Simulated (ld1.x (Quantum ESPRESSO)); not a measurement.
# palladium: PAW pseudisation with LDA (PZ), scalar-relativistic reference atom.

ld1.x (Quantum ESPRESSO) 7.5 was run on this input:

```
&input
   title='Pd', zed=46., rel=1, dft='PZ', iswitch=3,
   config='[Kr] 4d10 5s0 5p0',
   nld=3, rlderiv=2.45, eminld=-8.0, emaxld=5.0, deld=0.04
 /
 &inputp
   pseudotype=3, lpaw=.true., tm=.true., lloc=-1, rcloc=1.95,
   nlcc=.true., new_core_ps=.true.,
   which_augfun='PSQ', rmatch_augfun=1.40,
   file_pseudopw='Pd.UPF', file_wfcaegen='ae.wfc', file_wfcncgen='nc.wfc', file_beta='beta', file_chi='chi', file_wfcusgen='us.wfc'
 /
6
4S  1  0   2.00   0.00  1.25  1.55  0.0
5S  2  0   0.00   0.00  1.25  1.55  0.0
4P  2  1   6.00   0.00  1.40  1.60  0.0
5P  3  1   0.00   0.00  1.40  1.60  0.0
4D  3  2  10.00   0.00  2.10  2.25  0.0
4D  3  2   0.00   0.20  2.10  2.25  0.0
 &test
   configts(1)='4s2 4p6 4d10 5s0 5p0'
 /
```

Command:

```bash
ld1.x < Pd.in > Pd.out
```

Resulting log (shortened: banner, matrices, multipoles, cross overlaps and the repeated all-electron block are left out):

```
Program LD1 v.7.5
     --------------------------- All-electron run ----------------------------

     Pd
     scalar relativistic calculation

     atomic number is 46.00
     dft =PZ   lsd =0 sic =0 latt =0  beta=0.20 tr2=1.0E-14
     Exchange-correlation= PZ
                           (   1   1   0   0   0   0   0)
     mesh =1235 r(mesh) =  99.12271 a.u. xmin = -7.00 dx = 0.01250
     1 Ry =  13.60569312 eV, c = 137.03599908

     n l     nl                  e(Ry)          e(Ha)          e(eV)
     1 0     1S 1( 2.00)     -1773.9483      -886.9741    -24135.7958
     2 0     2S 1( 2.00)      -259.0643      -129.5322     -3524.7496
     2 1     2P 1( 6.00)      -232.4225      -116.2113     -3162.2694
     3 0     3S 1( 2.00)       -46.6700       -23.3350      -634.9781
     3 1     3P 1( 6.00)       -37.9127       -18.9564      -515.8290
     4 0     4S 1( 2.00)        -6.2796        -3.1398       -85.4386
     4 1     4P 1( 6.00)        -3.7751        -1.8876       -51.3634
     3 2     3D 1(10.00)       -23.9579       -11.9790      -325.9644
     4 2     4D 1(10.00)        -0.3169        -0.1585        -4.3119
     5 0     5S 1( 0.00)        -0.2660        -0.1330        -3.6188
     5 1     5P 1( 0.00)        -0.0264        -0.0132        -0.3589

     final scf error:  3.8E-15 reached in  21 iterations

     Etot =  -10082.261635 Ry,   -5041.130817 Ha, -137176.157790 eV

     Ekin =   10455.016190 Ry,    5227.508095 Ha,  142247.741872 eV
     Encl =  -24372.667234 Ry,  -12186.333617 Ha, -331607.030971 eV
     Eh   =    4113.580269 Ry,    2056.790135 Ha,   55968.110777 eV
     Exc  =    -278.190860 Ry,    -139.095430 Ha,   -3784.979469 eV

     normalization and overlap integrals

     s(1S/1S) =  1.000000  <r> =   0.0319  <r2> =    0.0014  r(max) =   0.0207
     s(2S/2S) =  1.000000  <r> =   0.1385  <r2> =    0.0226  r(max) =   0.1175
     s(2P/2P) =  1.000000  <r> =   0.1207  <r2> =    0.0178  r(max) =   0.0938
     s(3S/3S) =  1.000000  <r> =   0.3800  <r2> =    0.1652  r(max) =   0.3443
     s(3P/3P) =  1.000000  <r> =   0.3792  <r2> =    0.1671  r(max) =   0.3358
     s(4S/4S) =  1.000000  <r> =   0.9458  <r2> =    1.0156  r(max) =   0.8469
     s(4P/4P) =  1.000000  <r> =   1.0435  <r2> =    1.2525  r(max) =   0.9129
     s(3D/3D) =  1.000000  <r> =   0.3579  <r2> =    0.1529  r(max) =   0.2819
     s(4D/4D) =  1.000000  <r> =   1.5916  <r2> =    3.2511  r(max) =   1.1012
     s(5S/5S) =  1.000000  <r> =   3.3534  <r2> =   13.1390  r(max) =   2.6415
     s(5P/5P) =  1.000000  <r> =   5.9576  <r2> =   44.9683  r(max) =   4.0913

     ------------------------ End of All-electron run ------------------------

     --------------------- Generating PAW atomic setup --------------------

      Generating local potential from pseudized AE potential:
      Matching radius rcloc =   1.9500

      Local pseudo, rcloc= 1.957 Estimated cut-off energy=     6.61 Ry

      Computing core charge for nlcc:

       r > 0.61 : true rho core
      Core charge pseudized with two Bessel functions
      Integrated core pseudo-charge :  17.08
      Wfc-us  4S rcutus= 1.563  Estimated cut-off energy=    22.63 Ry
      Wfc-us  5S rcutus= 1.563  Estimated cut-off energy=    45.62 Ry
      Wfc-us  4P rcutus= 1.602  Estimated cut-off energy=    32.97 Ry
      Wfc-us  5P rcutus= 1.602  Estimated cut-off energy=    59.90 Ry
      Wfc-us  4D rcutus= 2.274  Estimated cut-off energy=    22.68 Ry
      Wfc-us  4D rcutus= 2.274  Estimated cut-off energy=    31.23 Ry

     Required augmentation: PSQ   radius:    1.400000

     Q pseudized with Bessel functions
     Expected ecutrho=     224.5685 due to l1=  1   l2=  2

     Estimated PAW energy = -502.137909 Ryd

     ------------------- End of pseudopotential generation -------------------

     Computing logarithmic derivative in   2.43544
     Computing logarithmic derivative in   2.43544
     Computing the partial wave expansion
     R is outside the sphere for l=    0 j= 0.00
     R is outside the sphere for l=    0 j= 0.00
     R is outside the sphere for l=    1 j= 0.00
     R is outside the sphere for l=    1 j= 0.00
     R is outside the sphere for l=    2 j= 0.00
     R is outside the sphere for l=    2 j= 0.00

     ---------------------- Testing the pseudopotential ----------------------

     Pd
     scalar relativistic calculation

     atomic number is 46.00   valence charge is 18.00
     dft = SLA  PZ   NOGX NOGC   lsd =0 sic =0 latt =0  beta=0.20 tr2=1.0E-14
     mesh =1235 r(mesh) =  99.12271 xmin = -7.00 dx = 0.01250

     n l     nl             e AE (Ry)        e PS (Ry)    De AE-PS (Ry)
     1 0     4S   1( 2.00)       -6.27962       -6.27962       -0.00000
     2 1     4P   1( 6.00)       -3.77514       -3.77514        0.00000
     3 2     4D   1(10.00)       -0.31692       -0.31692        0.00000
     2 0     5S   1( 0.00)       -0.26598       -0.26598        0.00000
     3 1     5P   1( 0.00)       -0.02638       -0.02640        0.00002

     eps = 4.6E-15  iter =  4

     Etot =  -10082.261635 Ry,   -5041.130817 Ha, -137176.157790 eV
     Etotps =  -502.137907 Ry,    -251.068954 Ha,   -6831.934273 eV

     Ekin =     347.699028 Ry,     173.849514 Ha,    4730.686281 eV
     Encl =    -797.644671 Ry,    -398.822336 Ha,  -10852.508620 eV
     Ehrt =     225.998595 Ry,     112.999298 Ha,    3074.867535 eV
     Ecxc =    -278.190860 Ry,    -139.095430 Ha,   -3784.979469 eV
     (Ecc =     -76.827736 Ry,     -38.413868 Ha,   -1045.294593 eV)

     ---------------------- End of pseudopotential test ----------------------
```

Generation and configuration tests took about 3.2 s on one core of a shared server CPU.

Transferability test of the new file with ld1.x, input:

```
&input
   title='Pd', zed=46., rel=1, dft='PZ', iswitch=2,
   config='[Kr] 4d10 5s0 5p0'
 /
 &test
   file_pseudo='Pd.UPF', nconf=10,
   configts(1)='4s2 4p6 4d10 5s0 5p0',
   configts(2)='4s2 4p6 4d9 5s0 5p0',
   configts(3)='4s2 4p6 4d8 5s0 5p0',
   configts(4)='4s2 4p6 4d7 5s0 5p0',
   configts(5)='4s2 4p6 4d6 5s0 5p0',
   configts(6)='4s2 4p6 4d9 5s1 5p0',
   configts(7)='4s2 4p5 4d10 5s0 5p0',
   configts(8)='4s1 4p6 4d10 5s0 5p0',
   configts(9)='4s2 4p6 4d9 5s0 5p0', lsdts(9)=1,
   configts(10)='4s2 4p6 4d8 5s0 5p0', lsdts(10)=1
 /
```

```bash
ld1.x < Pd.test.in > Pd.test.out
```

Pseudopotential blocks of its output, shortened (energy terms left out; the distinct warnings before each block abridged to one line each):

```
     ---------------------- Testing the pseudopotential ----------------------

     n l     nl             e AE (Ry)        e PS (Ry)    De AE-PS (Ry)
     1 0     4S   1( 2.00)       -6.27962       -6.27962       -0.00000
     2 1     4P   1( 6.00)       -3.77514       -3.77514        0.00000
     3 2     4D   1(10.00)       -0.31692       -0.31692        0.00000
     2 0     5S   1( 0.00)       -0.26598       -0.26598        0.00000
     3 1     5P   1( 0.00)       -0.02638       -0.02640        0.00002

     eps = 4.6E-15  iter =  4

     Etot =  -10082.261635 Ry,   -5041.130817 Ha, -137176.157790 eV
     Etotps =  -502.137907 Ry,    -251.068954 Ha,   -6831.934273 eV

     ---------------------- End of pseudopotential test ----------------------

          ---------------------- Testing the pseudopotential ----------------------

     n l     nl             e AE (Ry)        e PS (Ry)    De AE-PS (Ry)
     1 0     4S   1( 2.00)       -7.11377       -7.11422        0.00046
     2 1     4P   1( 6.00)       -4.60334       -4.60367        0.00033
     3 2     4D   1( 9.00)       -1.09420       -1.09427        0.00007
     2 0     5S   1( 0.00)       -0.83649       -0.83647       -0.00002
     3 1     5P   1( 0.00)       -0.46931       -0.46927       -0.00004

     eps = 6.5E-15  iter = 15

     Etot =  -10081.571572 Ry,   -5040.785786 Ha, -137166.769000 eV
     Etotps =  -501.447824 Ry,    -250.723912 Ha,   -6822.545210 eV
     dEtot_ae =       0.690063 Ry
     dEtot_ps =       0.690083 Ry,   Delta E=      -0.000020 Ry

     ---------------------- End of pseudopotential test ----------------------

          Warning: n=1, l=0 expected 0 nodes, found 1
     ---------------------- Testing the pseudopotential ----------------------

     n l     nl             e AE (Ry)        e PS (Ry)    De AE-PS (Ry)
     1 0     4S   1( 2.00)       -8.12508       -8.12747        0.00239
     2 1     4P   1( 6.00)       -5.60258       -5.60446        0.00187
     3 2     4D   1( 8.00)       -2.02678       -2.02756        0.00078
     2 0     5S   1( 0.00)       -1.51294       -1.51304        0.00009
     3 1     5P   1( 0.00)       -1.04520       -1.04515       -0.00005

     eps = 3.1E-15  iter = 10

     Etot =  -10080.022147 Ry,   -5040.011074 Ha, -137145.688006 eV
     Etotps =  -499.897947 Ry,    -249.948973 Ha,   -6801.458054 eV
     dEtot_ae =       2.239488 Ry
     dEtot_ps =       2.239961 Ry,   Delta E=      -0.000473 Ry

     ---------------------- End of pseudopotential test ----------------------

          Warning: n=2, l=1 expected 0 nodes, found 1
     ---------------------- Testing the pseudopotential ----------------------

     n l     nl             e AE (Ry)        e PS (Ry)    De AE-PS (Ry)
     1 0     4S   1( 2.00)       -9.26779       -9.27441        0.00662  !
     2 1     4P   1( 6.00)       -6.72765       -6.73311        0.00546  !
     3 2     4D   1( 7.00)       -3.07666       -3.07948        0.00282
     2 0     5S   1( 0.00)       -2.27029       -2.27121        0.00092
     3 1     5P   1( 0.00)       -1.71321       -1.71360        0.00039

     eps = 7.0E-16  iter = 11

     Etot =  -10077.479460 Ry,   -5038.739730 Ha, -137111.092985 eV
     Etotps =  -497.353325 Ry,    -248.676662 Ha,   -6766.836711 eV
     dEtot_ae =       4.782175 Ry
     dEtot_ps =       4.784583 Ry,   Delta E=      -0.002408 Ry

     ---------------------- End of pseudopotential test ----------------------

          BEWARE! Errors in PS-KS equations
     Warning: n=2, l=0 expected 1 nodes, found 3
     Warning: n=3, l=1 expected 1 nodes, found 3
     Warning: n=3, l=2 expected 0 nodes, found 1
     ---------------------- Testing the pseudopotential ----------------------

     n l     nl             e AE (Ry)        e PS (Ry)    De AE-PS (Ry)
     1 0     4S   1( 2.00)      -10.51636      -16.02774        5.51138  !
     2 1     4P   1( 6.00)       -7.95382      -10.19367        2.23985  !
     3 2     4D   1( 6.00)       -4.22328       -4.37534        0.15206  !
     2 0     5S   1( 0.00)       -3.09550       -3.09550        0.00000
     3 1     5P   1( 0.00)       -2.45669       -2.45669        0.00000

     eps = 3.9E-16  iter = 14

     Etot =  -10073.837384 Ry,   -5036.918692 Ha, -137061.540014 eV
     Etotps =  -363.834045 Ry,    -181.917023 Ha,   -4950.214367 eV
     dEtot_ae =       8.424251 Ry
     dEtot_ps =     138.303862 Ry,   Delta E=    -129.879611 Ry

     ---------------------- End of pseudopotential test ----------------------

          ---------------------- Testing the pseudopotential ----------------------

     n l     nl             e AE (Ry)        e PS (Ry)    De AE-PS (Ry)
     1 0     4S   1( 2.00)       -6.52379       -6.52509        0.00129
     2 1     4P   1( 6.00)       -4.01117       -4.01204        0.00086
     3 2     4D   1( 9.00)       -0.50715       -0.50725        0.00011
     2 0     5S   1( 1.00)       -0.34245       -0.34237       -0.00007
     3 1     5P   1( 0.00)       -0.06672       -0.06665       -0.00007

     eps = 3.6E-15  iter = 14

     Etot =  -10082.156101 Ry,   -5041.078051 Ha, -137174.721931 eV
     Etotps =  -502.032402 Ry,    -251.016201 Ha,   -6830.498798 eV
     dEtot_ae =       0.105534 Ry
     dEtot_ps =       0.105505 Ry,   Delta E=       0.000028 Ry

     ---------------------- End of pseudopotential test ----------------------

          ---------------------- Testing the pseudopotential ----------------------

     n l     nl             e AE (Ry)        e PS (Ry)    De AE-PS (Ry)
     1 0     4S   1( 2.00)       -7.21958       -7.22194        0.00236
     2 1     4P   1( 5.00)       -4.69732       -4.69926        0.00193
     3 2     4D   1(10.00)       -1.15328       -1.15393        0.00064
     2 0     5S   1( 0.00)       -0.84439       -0.84392       -0.00047
     3 1     5P   1( 0.00)       -0.47167       -0.47157       -0.00010

     eps = 6.2E-16  iter = 11

     Etot =  -10078.047251 Ry,   -5039.023625 Ha, -137118.818174 eV
     Etotps =  -497.920263 Ry,    -248.960132 Ha,   -6774.550301 eV
     dEtot_ae =       4.214384 Ry
     dEtot_ps =       4.217644 Ry,   Delta E=      -0.003260 Ry

     ---------------------- End of pseudopotential test ----------------------
```

The test run then stopped with an error in new_paw_hamiltonian: “negative rho”.
